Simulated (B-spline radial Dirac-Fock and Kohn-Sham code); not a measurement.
## Scattering functions of U³³⁺

System: uranium as U³³⁺, configuration [Kr] 4d10 4f13.

Level of theory: configuration-average Dirac-Fock orbitals; an atomic code on a B-spline grid. f₀ is the Fourier transform of the spherical electron density, S the Waller-Hartree incoherent function, and s = sin θ/λ. The electron scattering factor follows from the Mott-Bethe formula f_e = 0.023934 Å⁻¹·(Z − f₀)/s².

```
s (Å⁻¹)      f₀       S  f_e (Å)
      0  59.000   0.000        –
   0.05  58.917   0.059  316.724
    0.1  58.669   0.233   79.775
   0.15  58.259   0.521   35.891
    0.2  57.692   0.916   20.528
   0.25  56.975   1.413   13.413
    0.3  56.116   2.003    9.543
   0.35  55.126   2.676    7.204
    0.4  54.016   3.424    5.682
   0.45  52.798   4.234    4.633
    0.5  51.486   5.097    3.879
    0.6  48.634   6.939    2.883
    0.7  45.572   8.870    2.268
    0.8  42.410  10.827    1.854
    0.9  39.250  12.758    1.559
      1  36.176  14.633    1.336
    1.1  33.260  16.430    1.162
    1.2  30.551  18.144    1.021
    1.4  25.872  21.322    0.808
    1.6  22.219  24.214    0.652
    1.8  19.491  26.877    0.536
      2  17.496  29.348    0.446
    2.5  14.391  34.741    0.297
      3  12.288  38.977    0.212
    3.5  10.389  42.180    0.159
      4   8.693  44.630    0.125
      5   6.325  48.170    0.082
      6   5.135  50.636    0.058
```

f₀ starts at the number of electrons, 59, and has fallen to half at s ≈ 1.24 Å⁻¹. The sum of ⟨r²⟩ over the electrons is 4.510 bohr². For an ion f_e diverges as s goes to zero, because of the net charge.

Values without a named source are computed, but for edge energies of neutral atoms, which are taken from tables.
